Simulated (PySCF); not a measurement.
Ranking problems on computed properties.

Species are written as SMILES; each is one conformer at its optimised geometry, gas phase, non-relativistic unless stated; the electronic structure was computed with PySCF and density fitting.

The conformers computed, where there is a choice (atom-mapped SMILES and torsion angles):
- `[CH3:1][NH:2][C@H:3]1[CH2:4]/[C:5]1=[CH:6]/[Cl:7]`: C1–N2–C3–C4 -157°
- `[CH3:1][O:2][c:3]1[cH:4][cH:5][cH:6][c:7]([F:8])[cH:9]1`: C1–O2–C3–C4 180°
- `[CH2:1]=[CH:2][CH2:3][CH:4]1[CH2:5][S:6][CH2:7]1`: C1–C2–C3–C4 -118°, C2–C3–C4–C5 178°
- `[OH:1][c:2]1[cH:3][cH:4][c:5]([CH2:6][F:7])[cH:8][cH:9]1`: C4–C5–C6–F7 180°, H–O1–C2–C3 0°
- `[OH:1][CH2:2][c:3]1[cH:4][cH:5][cH:6][cH:7][c:8]1[F:9]`: O1–C2–C3–C4 21°, H–O1–C2–C3 61°

Question: Rank by electronic spatial extent ⟨r²⟩ about the centre of nuclear charge, lowest first (PBE0/def2-SVPD at GFN2-xTB geometries).
A. `S1CC(C1)CC=C`
B. `CN[C@H]1C/C1=C/Cl`
C. `C[C@@]12C=C[C@@H](O1)C(F)=C2`
D. `COc1cccc(F)c1`

Answer: C (965 bohr²), B (1082 bohr²), A (1170 bohr²), D (1235 bohr²).

Question: Rank by static isotropic polarisability, highest first (PBE0/def2-SVPD at GFN2-xTB geometries).
A. `C=CCC1CSC1`
B. `Oc1ccc(CF)cc1`
C. `FC1=C[C@]2(C)C=C[C@H]1O2`
D. `CN[C@H]1C/C1=C/Cl`

Answer: A (89.7 au), B (85.0 au), D (83.4 au), C (75.3 au).

Q: By how much do the two ends of that ranking differ?

A: By 14.4 au, between `C=CCC1CSC1` and `C[C@@]12C=C[C@@H](O1)C(F)=C2`.

Question: Rank by dipole moment, highest first (PBE0/def2-SVPD at GFN2-xTB geometries).
A. `C(C=C)C1CSC1`
B. `C(F)c1ccc(cc1)O`
C. `C1(=C/Cl)/[C@H](C1)NC`
D. `C[C@@]12C=C[C@@H](O1)C(F)=C2`

Answer: B (2.86 D), A (2.09 D), D (1.81 D), C (1.40 D).

Question: Rank by HOMO energy, highest first (PBE0/def2-SVPD at GFN2-xTB geometries).
A. `COc1cccc(F)c1`
B. `C=CCC1CSC1`
C. `Oc1ccc(CF)cc1`
D. `OCc1ccccc1F`
E. `CN[C@H]1C/C1=C/Cl`

Answer: B (-6.26 eV), E (-6.45 eV), C (-6.57 eV), A (-6.68 eV), D (-7.26 eV).

Question: Rank by HOMO–LUMO gap, highest first (PBE0/def2-SVPD at GFN2-xTB geometries).
A. `C[C@@]12C=C[C@@H](O1)C(F)=C2`
B. `CN[C@H]1C/C1=C/Cl`
C. `C=CCC1CSC1`
D. `OCc1ccccc1F`

Answer: D (6.69 eV), C (6.27 eV), B (6.15 eV), A (5.68 eV).

Q: By how much do the two ends of that ranking differ?

A: By 1.01 eV, between `OCc1ccccc1F` and `C[C@@]12C=C[C@@H](O1)C(F)=C2`.

Question: Rank by lowest singlet excitation, lowest first (TDDFT PBE0/def2-SVPD at GFN2-xTB geometries).
A. `C=CCC1CSC1`
B. `COc1cccc(F)c1`
C. `OC1=CC=C(CF)C=C1`
D. `CN[C@H]1C/C1=C/Cl`
E. `c1cc(c(cc1)CO)F`

Answer: A (4.63 eV), D (4.88 eV), C (5.08 eV), B (5.24 eV), E (5.42 eV).

Run times: 6 timed runs behind this (TDDFT PBE0/def2-SVPD; inputs of 15 to 17 atoms) needed 24 to 69 s of wall time each (median 43 s), on one thread of various Arm Neoverse and Intel Xeon processors (where recorded). Some hosts were shared with other jobs.
